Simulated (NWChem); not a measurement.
|  | SMILES | formula | geometry optimised at |
|---|---|---|---|
| A | NC[Si@@H](O)F | CH6FNOSi | B3LYP/6-31G* (spherical d) |
| B | C1(=O)OC[Si@H]1F | C2H3FO2Si | PBE0/def2-SVP |
| C | C=C1O[SiH](F)O1 | C2H3FO2Si | PBE0/def2-SVP |
| D | CN[Si@H](O)F | CH6FNOSi | B3LYP/6-31G* (spherical d) |

**Question.** Rank by dipole moment, lowest first, as NWChem gives it at TPSSh/def2-TZVP. Flexible species stand in one conformer each, which need not be the lowest.

**Answer.** D (0.88 D), C (1.56 D), A (1.98 D), B (3.75 D)
